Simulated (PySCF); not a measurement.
In2(mu-Cl)2(Me)4 (C₄H₁₂Cl₂In₂), SMILES [CH3][In]([CH3])[Cl].[CH3][In]([CH3])[Cl] (of the two monomers; the molecule is their bridged dimer), neutral, multiplicity 1.

Geometry optimised at PBE0-D3(BJ)/def2-SVP. The isomer is the one that the SMILES or the coordinates give; other isomers of the formula were not compared. The def2 effective core potentials stand for the cores of In; spin–orbit coupling is left out.

Two levels are set side by side: TDA-PBE/def2-SVP (PySCF) and TDA-CAM-B3LYP/def2-SVP (PySCF). Vertical, same geometry. The lowest singlet is HOMO→LUMO 100 % with PBE and HOMO→LUMO 87 % with the other functional; states are paired by order. Differences are taken from unrounded values.

| quantity | TDA-PBE |
|---|---|
| lowest singlet excitation (eV) | 5.35 |
| lowest triplet excitation (TDA) (eV) | 5.11 |
| first bright state (f over 0.05) (eV) | 5.64 |
| its oscillator strength | 0.05 |

Task: These are the TDA-PBE values. What does TDA-CAM-B3LYP give? (An estimate is asked for; the answer gives what the named calculation found.)

Result: 
```csv
quantity,TDA-CAM-B3LYP,TDA-PBE minus TDA-CAM-B3LYP
lowest singlet excitation (eV),6.35,-1.01
lowest triplet excitation (TDA) (eV),5.67,-0.56
first bright state (f over 0.05) (eV),7.07,-1.43
its oscillator strength,0.08,-0.03
```

Functionals without exact exchange tend to place singlet excitations lower, as here. Differences between two approximate levels are no errors against the true value.

Rough cost on one machine, each run with all the roots and properties that it gave: TDA-CAM-B3LYP against TDA-PBE about 4 times.
